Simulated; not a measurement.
Reactions of C$_{5}$H$_{12}$S (`CC(C)(C)CS`).

Calculated with an electronic-structure code (gas phase, PBE0-D4/def2-TZVP geometries, no zero-point term in ΔE). CCSD(T)/CBS adds triple-zeta CCSD(T) − MP2 to the extrapolated MP2 energy (def2 sets, frozen cores). This one scheme is used for every species. DFT in def2-TZVPP. B3LYP here is the variant with VWN-RPA as its local correlation; programs differ in this. For Br, Ga outer-core shells are correlated without core-valence functions, which leaves a few kJ/mol of doubt a bond. Scalar relativity is left out up to krypton. One conformer a species, not always the lowest. Close contacts that the SMILES don't draw, and that count in the energies: S···Ga 2.77 Å in `[F][GaH][CH2]S`.

```
                                                                  reaction  B3LYP-D4 (kJ/mol)  MP2/CBS(def2) (kJ/mol)  HF/CBS(def2) (kJ/mol)
`CC(C)(C)CS` + `[OH][Al]([OH])[SiH3]` → `C[O][Al]([OH])[SiH3]` + `CC(C)CS`                 56                      80                     41
                       `CC(C)(C)CS` + `OB(Br)Br` → `COB(Br)Br` + `CC(C)CS`                 48                      66                     37
                               `CC(C)(C)CS` + phenol → anisole + `CC(C)CS`                 43                      61                     34
                                  `CC(C)(C)CS` + H–F → `CC(C)(C)F` + CH₃SH                  7                      42                    -22
                  `CC(C)(C)CS` + `[F][GaH2]` → `[F][GaH][CH2]S` + `CC(C)C`                -26                     -23                    -27
                                `CC(C)(C)CS` + `NN` → `CC(C)(C)NN` + CH₃SH                  9                      17                      2
                                   `CC(C)(C)CS` + `BN` → `BNCS` + `CC(C)C`                 30                      47                     17
```

(1) Give the CCSD(T)/CBS values in the same order. (Estimate.)

Largest T1 diagnostic: 0.014, for `[F][GaH2]`.

## Answers

(1) The calculation gave: 70, 59, 54, 26, -25, 13, 40 kJ/mol.

Wall times of runs on species here (2 to 18 atoms): PBE0-D4/def2-TZVPP single point (18 runs), 0.15 to 17 s each on 2 to 4 threads, plus one NVIDIA H100 GPU for 4 of the runs; PBE0-D4/def2-TZVP vibrational analysis (15 runs), 1.2 s to 4.5 min each on 2 to 4 threads, plus one NVIDIA H100 GPU for 2 of the runs. They ran on various AMD EPYC, Arm Neoverse and Intel Xeon processors (where recorded). Some hosts and some GPUs were shared with other jobs. The program was a development build.
